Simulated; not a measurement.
Compare A (`CC(F)(F)OCF`) with its isomer B (`OC(F)(CF)CF`).

Program: an electronic-structure code. Geometries: PBE0-D4/def2-TZVP. ΔE: electronic, gas phase. CBS: MP2 limit from def2 TZ/QZ plus the TZ coupled-cluster correction, frozen cores. DFT in def2-TZVPP. Each species was taken in one conformer, which may not be the lowest.

A:

Z-matrix (Å, degrees):
```
C
C 1 1.497
H 1 1.089 2 109.3
H 1 1.089 2 109.1 3 -120.0
H 1 1.089 2 109.4 3 119.9
F 2 1.356 1 111.1 3 61.7
F 2 1.364 1 110.6 3 177.7
O 2 1.368 1 110.3 3 -61.2
C 8 1.392 2 116.8 1 173.7
F 9 1.365 8 110.1 2 -93.4
H 9 1.090 8 106.7 2 149.5
H 9 1.092 8 111.6 2 26.9
```

B:

```xyz
12

O    -0.846    0.724    1.167
C    -0.135    0.418    0.037
F    -0.213    1.472   -0.861
C     1.312    0.259    0.454
F     2.066   -0.155   -0.620
C    -0.683   -0.810   -0.670
F    -2.057   -0.683   -0.753
H    -1.784    0.638    0.960
H     1.388   -0.487    1.248
H     1.685    1.222    0.807
H    -0.274   -0.889   -1.677
H    -0.458   -1.710   -0.093
```

Question: Which is lower in electronic energy at CCSD(T)/CBS, and by how much? (Best estimate.)

Answer: the program gave: A, by 37.9 kJ/mol.

Question: Give E(B) − E(A) in kJ/mol with PBE-D4, BLYP-D4, LDA (SPW92), CCSD(T)/def2-SVP, CCSD(T)/def2-TZVPP, r2SCAN-D4, HF/def2-TZVPP. (An estimate is asked.)

Answer: Computed: PBE-D4 42.4, BLYP-D4 40.2, LDA (SPW92) 47.6, CCSD(T)/def2-SVP 53.4, CCSD(T)/def2-TZVPP 41.5, r2SCAN-D4 48.4, HF/def2-TZVPP 50.4. None reverses the order clearly.

Question: Does the order hold for the free energy at 298.15 K (harmonic terms from PBE0-D4)? (Best estimate.)

Answer: the program gave: Yes: G(B) − G(A) = +39.6 kJ/mol, for one conformer each.

Largest T1 diagnostic: 0.012.

In def2-TZVPP, CCSD(T) changes the Hartree–Fock value by −8.9 kJ/mol (the triples alone add +0.4 kJ/mol) and MP2 changes it by −8.7 kJ/mol. Leaving LDA and LC-ωPBE aside and taking each functional with its dispersion term where it has one, the values spread over 8.1 kJ/mol, from BLYP-D4 to r2SCAN-D4. LDA lies +4.3 kJ/mol from PBE without D4.

Wall-clock times of runs on species here (12 atoms): BLYP-D4/def2-TZVPP single point (2 runs), 2.2 to 2.9 s each; LC-wPBE/def2-TZVPP single point (2 runs), 2.7 to 4.2 s each; PBE0-D4/def2-TZVPP single point (2 runs), 3.2 to 5.5 s each; CCSD(T)/def2-SVP single point (2 runs), 15 to 24 s each; PBE0-D4/def2-TZVP relaxation (2 runs), 33 to 49 s each; CCSD(T)/def2-TZVPP single point (2 runs), 8.4 to 13 min each. They ran on 4 threads of Arm Neoverse V1 or Arm Neoverse V2. The hosts were shared, so the times are rough. The program was a development build.
